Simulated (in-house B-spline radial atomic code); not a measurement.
Spin-orbit splittings of orbital energies (j = l + 1/2 less j = l - 1/2) and ratios of mean radii (lower j over upper j) along the 25-electron series, configuration [Ar] 3d7. Computed with a radial B-spline atomic code at the basis-set limit: Dirac-Hartree-Fock, average of the configuration, finite nuclei.

For ions that NIST doesn't list, the configuration is carried over from the isoelectronic series.

```tsv
ion	Z	splitting of 2p (eV)	radius ratio of 2p	splitting of 3d (eV)	radius ratio of 3d	splitting of 3p (eV)	radius ratio of 3p
Fm75+	100	5904.43	0.77867	295.71	0.95681	1503.21	0.86716
Md76+	101	6219.35	0.77307	309.67	0.95587	1586.28	0.86366
No77+	102	6550.02	0.76734	324.13	0.95492	1673.59	0.86007
Lr78+	103	6897.16	0.76149	339.11	0.95396	1765.31	0.85639
Rf79+	104	7261.95	0.75551	354.61	0.95299	1861.79	0.85262
Db80+	105	7645.22	0.7494	370.66	0.95201	1963.23	0.84875
Sg81+	106	8048.03	0.74315	387.26	0.95101	2069.91	0.84479
Bh82+	107	8471.48	0.73676	404.42	0.95001	2182.12	0.84072
Hs83+	108	8916.87	0.73021	422.17	0.94899	2300.21	0.83654
Mt84+	109	9384.93	0.72353	440.51	0.94796	2424.35	0.83227
Ds85+	110	9877.59	0.71669	459.46	0.94692	2555.06	0.82787
Rg86+	111	10396.5	0.70968	479.03	0.94587	2692.8	0.82336
Cn87+	112	10942.9	0.7025	499.25	0.9448	2837.81	0.81872
Fl89+	114	12125.5	0.68763	541.64	0.94264	3151.72	0.80906
Mc90+	115	12766	0.67991	563.85	0.94153	3321.69	0.80402
Lv91+	116	13441.6	0.67201	586.76	0.94042	3500.91	0.79884
Ts92+	117	14155.4	0.6639	610.38	0.9393	3690.17	0.79351
Og93+	118	14909.7	0.65559	634.72	0.93816	3890.06	0.78802
```

(1) With what power of Z does the column «splitting of 2p (eV)» change over this range?

Answers

(1) A fit of the logarithm of its size against log Z from Z = 100 to 118 has slope 5.59. An unscreened hydrogenic electron would give 4 at low Z; screening makes the apparent power larger near the neutral end, and relativity raises it again at high Z.

Run times: 18 timed runs behind this took 0.32 to 0.77 s of wall time each (median 0.55 s), on one thread (processor not recorded).
